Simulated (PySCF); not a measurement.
## Bh⁸⁹⁺ (bohrium, charge +89): Hartree-Fock from Schrödinger to Dirac-Coulomb-Breit

Occupied: 1s1/2, 2s1/2, 2p1/2, 2p3/2, 3s1/2, 3p1/2, 3p3/2. Hartree-Fock calculated with PySCF 2.14 in an even-tempered Gaussian basis (16 s from 18 bohr⁻², ratio 2.7; 14 p from 22 bohr⁻², ratio 2.7), Gaussian nucleus throughout. NR is non-relativistic, sf-X2C the spin-free one-electron X2C Hamiltonian, X2C adds the bare one-electron spin-orbit term, X2C-SNSO screens it by Boettger's factors, DC is four-component Dirac-Coulomb, and the Gaunt and Breit terms are added at first order (total energies over the DC spinors, levels after relaxing the spinors in that mean field). QED terms are absent. Levels marked empty are virtual spinors of this ion; the basis has s and p functions only, so 3d, which can lie below the n = 4 levels, is absent.

```tsv
Hamiltonian	E (hartree)
NR	-26111.0520
sf-X2C	-30604.0065
X2C	-30859.4302
X2C-SNSO	-30847.8092
DC	-30879.1159
DC+Gaunt	-30818.4451
DC+Breit	-30823.8890
```

```tsv
level (eV)	NR	sf-X2C	X2C	X2C-SNSO	DC	DC+Gaunt	DC+Breit
1s1/2	-146647.2	-178880.6	-178665.6	-178675.5	-179041.2	-178134.3	-178196.6
2s1/2	-33003.5	-42564.7	-42500.2	-42503.0	-42572.5	-42452.4	-42463.6
2p1/2	-32378.4	-35037.8	-41723.1	-41533.5	-41610.5	-41418.6	-41432.8
2p3/2	-32378.4	-35037.8	-33016.7	-33051.1	-33090.5	-32986.4	-33001.4
3s1/2	-13671.9	-16617.9	-16599.0	-16599.9	-16617.3	-16586.5	-16590.3
3p1/2	-13401.4	-14472.7	-16257.6	-16208.7	-16229.6	-16181.7	-16186.4
3p3/2	-13401.4	-14472.7	-13907.1	-13916.8	-13926.4	-13899.1	-13904.1
4s1/2 (empty)	-7281.8	-8433.8	-8428.8	-8429.0	-8435.2	-8423.2	-8424.9
4p1/2 (empty)	-7167.0	-7640.6	-8314.9	-8296.5	-8304.5	-8286.2	-8288.3
4p3/2 (empty)	-7167.0	-7640.6	-7427.5	-7431.1	-7434.4	-7424.1	-7426.2
```

How large are the two-electron picture-change error of X2C and the Breit correction in the total energy?

X2C-1e lies 19.6857 hartree above Dirac-Coulomb; Gaunt adds 60.6708 and the full Breit term 55.2269 hartree.

```csv
interval (eV),X2C,X2C-SNSO,DC,DC+Gaunt,DC+Breit
2p3/2 − 2p1/2,8706,8482,8520,8432,8431
3p3/2 − 3p1/2,2350,2292,2303,2283,2282
4p3/2 − 4p1/2,887.4,865.3,870.1,862.0,862.1
```

Weight of the small component: 1s1/2 0.183, 2s1/2 0.0452, 2p1/2 0.0455, 2p3/2 0.0359, 3s1/2 0.0174, 3p1/2 0.0173, 3p3/2 0.0146, 4s1/2 0.00847, 4p1/2 0.00856, 4p3/2 0.00723.

Koopmans' value for the highest occupied level at DC+Breit: 13904.1 eV, against an ionisation energy of 13900 ± 300 eV (theoretical estimate listed by NIST; NIST Atomic Spectra Database, ionization energies); the former lacks relaxation, correlation, QED and recoil.

The whole ladder took 110 s of wall time on 1 thread of Intel(R) Xeon(R) Platinum 8375C CPU @ 2.90GHz (shared host), launched as `OMP_NUM_THREADS=1 python relrun2.py TASK.json OUT` (a driver that calls PySCF for each Hamiltonian).
